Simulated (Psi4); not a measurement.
InO, charge +2, doublet, geometry from GFN2-xTB of the parent state (such geometries of metal compounds can be far from the true shape) (a state made from the parent by changing its charge; the spin is typed, not shown lowest) (all electrons, no relativity).

Input for Psi4:
```
memory 2 GB

molecule mol {
2 2
  In   -0.000000   -0.000000   -0.259256
  O     0.000000    0.000000    1.587945
}

set basis 3-21g
set reference uks
set scf_type pk

energy('pbe')
print_variables()
```

Question: Give the number of basis functions at the level Psi4 with PBE/3-21G.

Answer: 42

Question: Estimate the total energy that PBE/3-21G returns for this input.

Answer: -11581.541982 Ry

Question: Predict the nuclear repulsion energy, which follows from the geometry alone.

Answer: 112.2983 Eh

The total energy belongs to the state on which the SCF converged, which isn't shown to be the lowest.
